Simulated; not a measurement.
Four-centre ligand exchange

Start structure (AlH3Cl2O, singlet), relaxed at PBE0-D4/def2-TZVP:

Al1  (-0.426, -0.666, 0.245)
H2  (-0.111, -0.722, 1.788)
Cl3  (0.095, -2.325, -0.944)
Cl4  (-2.153, 0.408, -0.398)
H5  (1.419, 1.090, 0.356)
O6  (0.835, 0.740, -0.327)
H7  (0.342, 1.474, -0.719)
(Å)

The step: AlHCl₂ ([Cl][AlH][Cl]) + H₂O → AlHCl₂O ([OH][Al]([Cl])[Cl]) + H₂; bonds formed: H2–H5; dative contacts that become bonds: Al1–O6; bonds broken: Al1–H2, H5–O6. Basis: def2-TZVPP and def2-QZVPP; cores frozen in the correlated methods. Extrapolation: Hartree–Fock as exp(−7.88 √X), correlation as X^−2.97. Energies below are by CCSD(T) at an estimated basis limit (MP2 extrapolated from triple and quadruple zeta, plus CCSD(T) − MP2 in triple zeta).

Task: What are the electronic barrier and the energy of the step, from the start structure to the end structure? (To be estimated.)

Result: Computed: Barrier 0.911 eV; step energy -0.180 eV (downhill); reverse barrier, their difference, 1.092 eV. Barrier and step energy count from the start structure, the reverse barrier from the end structure.

The saddle point: One imaginary mode of 1245i cm⁻¹.
```csv
pair,start (Å),saddle (Å),end (Å)
Al1–O6,1.97,1.82,1.68
H2–H5,2.77,1.07,0.76
Al1–H2,1.58,1.74,2.30
H5–O6,0.96,1.24,2.62
```

Zero-point energy (harmonic, PBE0-D4): ZPE is 0.966 eV at the start and 0.864 eV at the saddle, so the barrier goes from 0.911 to 0.810 eV.

First-order rate constant out of the start structure at 898 K by transition-state theory, with harmonic vibrational free energies alone and no tunnelling: ΔA‡ = 1.002 eV, so k = (kB T/h) exp(−ΔA‡/kB T) ≈ 10^8 s⁻¹ (an order of magnitude at best: rotation, the number of equivalent paths and anharmonicity are left out).

No T1 diagnostic of these runs exceeds 0.011.

The step is the kind of ligand exchange by which a precursor binds to a hydroxyl group, or is hydrolysed, in atomic layer deposition of oxides.

Labels in which every atom is bracketed show which atoms are joined, not bond orders.

For scale, one of the runs: CCSD(T)/def2-TZVPP, 199 basis functions, launched by `dft run in.yaml --threads 4 --pin off --events-out ev --progress --plain --max-ram 9574MiB`. Time: 29 s of wall clock on 4 CPU threads of an Arm Neoverse V2; the host was shared. Peak host memory: 2.2 GiB.
